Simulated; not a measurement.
All-electron atom: neutral nitrogen in [He] 2s2 2p3.

Calculated with a radial shooting solver on a logarithmic mesh with Libxc functionals: scalar-relativistic Kohn-Sham, r2SCAN, spin-polarised, spherical densities, finite nucleus; open shells are filled with parallel spins first; meta-GGA in the generalised Kohn-Sham scheme; Fermi nuclear charge, rms radius 2.5582 fm.

Energy parts (eV):
| part | energy |
|---|---|
| total | -1486.185 |
| kinetic | 1483.726 |
| electron-nucleus | -3497.030 |
| Hartree | 711.570 |
| exchange-correlation | -184.450 |

Orbitals (lengths in bohr, moments of r in powers of bohr; <r^-3> diverges for s and p1/2; r(max) is where P^2 peaks; r(90%) holds 90 % of the orbital's charge):
orbital  occ.  eigenvalue (eV)  r(90%)  <r^-3>  r(max)    <r^4>
1s up       1        -388.8739   0.412       -  0.1484  0.01359
1s down     1        -386.9415   0.409       -  0.1481  0.01308
2s up       1         -21.3811    2.08       -   1.004    8.111
2s down     1         -15.2183    2.24       -   1.041    11.14
2p up       3          -8.8904    2.44   3.253  0.9641    16.56
2p down     0          -3.1450    2.86   2.580   1.063    32.13

The highest occupied level is 2p up at -8.890 eV. For comparison, the ionisation energy in NIST's Atomic Spectra Database is 14.534 eV (measured). In exact Kohn-Sham theory the highest level is minus the ionisation energy, but local and semilocal functionals leave it too shallow, through self-interaction and a potential that decays too fast; potentials with the right tail come closer. Spin moment in Bohr magnetons: 3. The electron density at the nucleus is 211 e/bohr^3 (large components only). The density falls to 0.001 e/bohr^3 at r = 3.38 bohr. The spin density at the nucleus is 0.1113 e/bohr^3 (1s -0.7054, 2s 0.8167). Summed over all electrons, <r^2> = 12.30 bohr^2, which gives a Langevin (diamagnetic) susceptibility term of -9.74 x 10^-6 cm^3/mol.

The run behind this took 0.15 s of wall time on one thread (processor not recorded).
